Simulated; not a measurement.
Program: an electronic-structure code. Geometries: PBE0-D4/def2-TZVP. ΔE: electronic, gas phase. CBS: MP2 limit from def2 TZ/QZ plus the TZ coupled-cluster correction, frozen cores. Functionals use def2-TZVPP. For Ge outer-core shells are correlated without core-valence functions, which leaves a few kJ/mol of doubt a bond. Scalar relativity is left out up to krypton. One conformer a species, not always the lowest.

`CN[BH][GeH3]` + `[GeH3][GeH2][GeH2][GeH2][GeH3]` → `[GeH3][GeH2][GeH2][GeH2][GeH2][GeH3]` + `BNC`  (formal exchange of groups at a Ge–B bond)

```csv
level,ΔE (eV)
PBE-D4,-0.46
B2PLYP,-0.47
HF/def2-TZVPP,-0.46
CCSD/def2-TZVPP,-0.48
```

Problem. What does CCSD(T)/CBS give? (Best estimate.)

Solution. The program gave: -0.47 eV. The listed levels differ from it by 0.01, 0.00, 0.01, -0.01 eV.

Largest T1 diagnostic among the species: 0.013.

The D4 term adds −0.08 eV with B3LYP and −0.05 eV with PBE0; it sums over pairs of atoms, weighted by their polarisabilities, and B3LYP, whose exchange is more repulsive, gets the larger term.

B3LYP here is the variant with VWN-RPA as its local correlation; programs differ in this.

CCSD(T)/CBS has its own doubt, a few kJ/mol and more with outer-core shells, so smaller differences from it don't rank the levels.

Wall-clock times of runs on species here: CCSD(T)/def2-TZVPP single point (4 runs), 10 s to 2.4 min each. They ran on 4 to 11 threads of Arm Neoverse V2 or Intel Xeon Platinum 8259CL (where recorded), plus one NVIDIA H100 GPU for 2 of the runs. Some shared hosts and GPUs; development build.
